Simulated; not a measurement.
Results of a calculation; reference values are marked as such.
The radon ion Rn2+, configuration [Hg] 6p4 (the NIST ground configuration).

Code: a radial shooting solver on a logarithmic mesh with Libxc functionals. Model: Dirac Kohn-Sham, BLYP, spin-unpolarised, spherical densities, finite nucleus; open shells fill j = l - 1/2 first; Fermi nuclear charge, rms radius 5.6915 fm.

Energy parts (hartree):
total: -23612.0674
kinetic: 27971.6318
electron-nucleus: -60093.0214
Hartree: 8934.1408
exchange-correlation: -424.8186

Orbitals (lengths in bohr, moments of r in powers of bohr; r(90%) holds 90 % of the orbital's charge):
| orbital | occ. | eigenvalue (hartree) | r(90%) | <r> |
|---|---|---|---|---|
| 1s1/2 | 2 | -3615.512 | 0.0277 | 0.01505 |
| 2s1/2 | 2 | -658.3715 | 0.0985 | 0.06253 |
| 2p1/2 | 2 | -633.8529 | 0.0857 | 0.05102 |
| 2p3/2 | 4 | -532.7495 | 0.0982 | 0.06045 |
| 3s1/2 | 2 | -161.9627 | 0.240 | 0.1626 |
| 3p1/2 | 2 | -150.7518 | 0.231 | 0.1532 |
| 3p3/2 | 4 | -127.8863 | 0.255 | 0.1703 |
| 3d3/2 | 4 | -109.5434 | 0.229 | 0.1475 |
| 3d5/2 | 6 | -104.7553 | 0.236 | 0.1526 |
| 4s1/2 | 2 | -39.12671 | 0.511 | 0.3566 |
| 4p1/2 | 2 | -34.16998 | 0.517 | 0.3563 |
| 4p3/2 | 4 | -28.42140 | 0.567 | 0.3916 |
| 4d3/2 | 4 | -20.36456 | 0.583 | 0.3924 |
| 4d5/2 | 6 | -19.29354 | 0.599 | 0.4034 |
| 4f5/2 | 6 | -8.77545 | 0.635 | 0.4044 |
| 4f7/2 | 8 | -8.51663 | 0.644 | 0.4102 |
| 5s1/2 | 2 | -8.07398 | 1.09 | 0.7695 |
| 5p1/2 | 2 | -6.27439 | 1.16 | 0.8111 |
| 5p3/2 | 4 | -5.07007 | 1.28 | 0.8953 |
| 5d3/2 | 4 | -2.48535 | 1.56 | 1.055 |
| 5d5/2 | 6 | -2.32213 | 1.61 | 1.090 |
| 6s1/2 | 2 | -1.46280 | 2.60 | 1.814 |
| 6p1/2 | 2 | -1.01726 | 3.03 | 2.087 |
| 6p3/2 | 2 | -0.85792 | 3.39 | 2.337 |

The highest occupied level is 6p3/2 at -23.345 eV. Summed over all electrons, <r^2> = 55.54 bohr^2, which gives a Langevin (diamagnetic) susceptibility term of -44 x 10^-6 cm^3/mol. The electron density at the nucleus is 3.761e+06 e/bohr^3. The density falls to 0.001 e/bohr^3 at r = 4.00 bohr.

Timing: the run behind this needed 0.19 s on one thread (processor not recorded).
